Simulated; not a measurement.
Total energies of C16H36Si16, a nanocrystal cut from zinc blende SiC (hydrogen-capped) from the program at PBE-D4/def2-SVP, gas phase (1 Eh = 27.2114 eV = 2625.5 kJ/mol). The reference geometry is relaxed at PBE-D4/def2-SVP.

Cartesian coordinates in Å:
```
Si -3.060 -1.011 -0.671
Si -0.928 -2.929 0.584
Si -1.122 -0.422 -3.065
Si 1.010 -2.340 -1.813
Si 0.066 -2.501 3.527
Si -2.073 -0.584 2.268
Si -0.165 0.013 -0.130
Si -1.290 2.375 1.574
Si 0.808 0.442 2.796
Si -2.277 1.946 -1.365
Si 0.629 2.958 -0.797
Si 1.952 -1.903 1.112
Si 3.924 -1.329 -1.240
Si 2.727 1.025 0.425
Si 1.785 0.588 -2.500
Si 1.624 3.385 2.146
C -3.574 -0.579 1.107
C -1.400 -2.363 2.339
C -2.484 -2.814 -0.498
C -0.405 -2.182 -3.068
C -1.662 0.132 -1.312
C 0.457 -1.795 -0.071
C 0.333 0.608 -3.722
C 2.424 -1.201 -2.387
C -2.735 2.594 0.362
C 1.414 -1.357 2.850
C -0.694 0.565 1.624
C 1.237 1.151 -0.762
C 0.144 3.472 0.970
C 2.191 1.579 2.161
C -0.906 3.149 -1.897
C 3.338 -0.773 0.472
H -4.235 -0.906 -1.614
H -0.419 -4.351 0.619
H -2.315 -0.323 -3.987
H 1.494 -3.770 -1.745
H 0.564 -3.925 3.599
H -0.334 -2.084 4.921
H -2.478 -0.130 3.651
H -1.706 2.789 2.966
H 0.389 0.878 4.181
H -3.459 2.023 -2.302
H 1.749 3.838 -1.302
H 2.442 -3.331 1.157
H 4.440 -2.747 -1.191
H 5.047 -0.448 -1.729
H 3.833 1.924 -0.075
H 2.888 1.501 -2.981
H 1.231 3.830 3.534
H 2.737 4.287 1.672
H -4.265 -1.382 1.449
H -4.137 0.371 1.178
H -2.221 -3.024 2.702
H -3.297 -3.365 0.025
H -2.337 -3.318 -1.472
H -1.172 -2.964 -2.913
H 0.024 -2.355 -4.080
H 0.679 0.119 -4.660
H 0.047 1.642 -3.993
H 2.726 -1.521 -3.411
H -3.667 2.150 0.760
H -2.923 3.686 0.259
H 2.304 -1.403 3.518
H -0.223 4.523 0.931
H 3.065 1.475 2.844
H -0.647 3.066 -2.970
H -1.301 4.178 -1.746
H 4.190 -0.831 1.188
```

| state | geometry | energy (Eh) |
| --- | --- | --- |
| charge 0 singlet | reference | -5258.81422 |
| charge 1 doublet | reference | -5258.52659 |
| charge -1 doublet | reference | -5258.81562 |
| free Si atom (triplet) | – | -289.12416 |
| free C atom (triplet) | – | -37.75124 |
| free H atom (doublet) | – | -0.49863 |

Single mean-field runs in def2-SVP are fitted with def2-universal-jkfit.

**Question.** Work out the vertical ionisation energy to the doublet.

**Answer.** E(charge 1 doublet) − E(charge 0 singlet) = -5258.52659 − (-5258.81422) = 0.28763 Eh = 7.83 eV. For comparison, −ε of the highest occupied level is 6.18 eV at this level, 1.65 eV less.

**Question.** Work out the vertical electron affinity, to the doublet.

**Answer.** E(charge 0 singlet) − E(charge -1 doublet) = -5258.81422 − (-5258.81562) = 0.00140 Eh = 0.04 eV; so near zero that its sign isn't settled. The basis lacks diffuse functions, which makes affinities too small.

**Question.** Give the fundamental gap IE − EA, the Mulliken electronegativity (IE + EA)/2 and the hardness (IE − EA)/2.

**Answer.** From the values in Eh: IE − EA = 0.28763 − 0.00140 = 0.28623 Eh = 7.79 eV; (IE + EA)/2 = 3.93 eV; (IE − EA)/2 = 3.89 eV. The HOMO–LUMO gap of the same run is 4.81 eV, 2.98 eV smaller than the fundamental gap.

**Question.** What is the binding energy per atom against free atoms?

**Answer.** Atoms: 16 × (-289.12416) + 16 × (-37.75124) + 36 × (-0.49863) = -5247.95708 Eh. Binding: -5247.95708 − (-5258.81422) = 10.85714 Eh = 295.44 eV, or 4.34 eV for each of 68 atoms (no zero-point energy, no counterpoise term).

At PBE-D4/def2-SVP the gap within one spin of the charge 1 doublet nearly closes, so an electron or hole may be smeared out by delocalisation error. At PBE-D4/def2-SVP the gap within one spin of the charge -1 doublet nearly closes, so an electron or hole may be smeared out by delocalisation error. At PBE-D4/def2-SVP the highest occupied level of the charge -1 doublet lies above zero (up to 1.52 eV). Energy differences put its binding near zero (0.04 eV; vertical, to the charge 0 singlet, at PBE-D4/def2-SVP), which leaves it undecided.

Time and hardware: 3 timed runs behind this (PBE-D4/def2-SVP single point; inputs of 68 atoms) took 5.5 to 12 s of wall time each, on one NVIDIA H100 GPU, with 4 threads of AMD EPYC 7R13. Launch command: `dft run in.yaml --threads 4 --pin off --events-out ev --progress --plain --max-ram 46080MiB --backend cuda --devices 0, --max-vram 37GiB`. The hosts and some GPUs were shared, so the times are rough. The program was a development build.
